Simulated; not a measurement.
Two isomers of C2H5BOS: A = `BCC(O)=S`, B = `C=CSBO`.

Calculated with an electronic-structure code (gas phase, PBE0-D4/def2-TZVP geometries, no zero-point term in ΔE). CCSD(T)/CBS is the MP2 limit (def2-TZVPP, def2-QZVPP) plus CCSD(T) − MP2 in def2-TZVPP, frozen cores. DFT in def2-TZVPP. B3LYP here is the variant with VWN-RPA as its local correlation; programs differ in this. One conformer a species, not always the lowest.

**Question.** Which isomer does CCSD(T)/CBS put lower? Give the gap. (An estimate is asked.)

**Answer.** Computed: B, by 222.2 kJ/mol.

**Question.** Give E(B) − E(A) in kJ/mol with B3LYP, MP2/def2-TZVPP, r2SCAN-D4, CCSD/def2-TZVPP, B3LYP-D4, HF/def2-TZVPP, B2PLYP. (Estimate.)

**Answer.** The calculation gave: B3LYP -218.2, MP2/def2-TZVPP -221.4, r2SCAN-D4 -211.7, CCSD/def2-TZVPP -222.2, B3LYP-D4 -219.0, HF/def2-TZVPP -221.3, B2PLYP -219.2. None reverses the order clearly.

Largest T1 diagnostic: 0.016.

From PBE to PBE0 (25 % exact exchange), in def2-TZVPP and without D4, E(B) − E(A) moves by −3.6 kJ/mol.

Wall-clock times of runs on species here (10 atoms): PBE0-D4/def2-TZVPP single point (2 runs), 2.6 s each; CCSD(T)/def2-TZVPP single point (2 runs), 1.8 to 1.9 min each. They ran on 4 threads of Arm Neoverse V1. The hosts were shared with other jobs. The program was a development build.
